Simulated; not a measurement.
Results of a calculation; reference values are marked as such.
Polarisability of the cerium ion Ce4+, [Xe], at imaginary frequency. Level of theory: scalar-relativistic Kohn-Sham, LB94 model potential, spin-unpolarised, spherical densities, finite nucleus; Fermi nuclear charge, rms radius 4.8771 fm (a radial shooting solver on a logarithmic mesh with Libxc functionals). Response by self-consistent Sternheimer equations with the Hartree and adiabatic LDA kernel, the relativistic mass of each level held fixed and spin-orbit coupling left out.

w (hartree),alpha1(iw) (bohr^3),alpha2(iw) (bohr^5)
0.00266,5.887,19.57
0.0143,5.886,19.57
0.0360,5.882,19.53
0.0697,5.867,19.43
0.118,5.829,19.18
0.186,5.745,18.69
0.280,5.575,17.84
0.413,5.252,16.59
0.605,4.688,14.92
0.892,3.819,12.69
1.35,2.718,9.733
2.12,1.641,6.218
3.59,0.8290,3.031
6.94,0.3227,1.033
17.5,0.07378,0.1967

Static values: alpha1 = 5.887 bohr^3 (0.8724 angstrom^3; uncoupled 10.02), alpha2 = 19.57 bohr^5, alpha3 = 102.4 bohr^7. C6 = 33.31, C8 = 556.3, triple-dipole C9 = 141.4 atomic units. One-pole (London) frequency 4 C6 / (3 alpha1^2) = 1.281 hartree, against 2.466 for minus the highest occupied eigenvalue.

Cost: the calculation behind this took 0.69 s of wall time on one thread (processor not recorded).
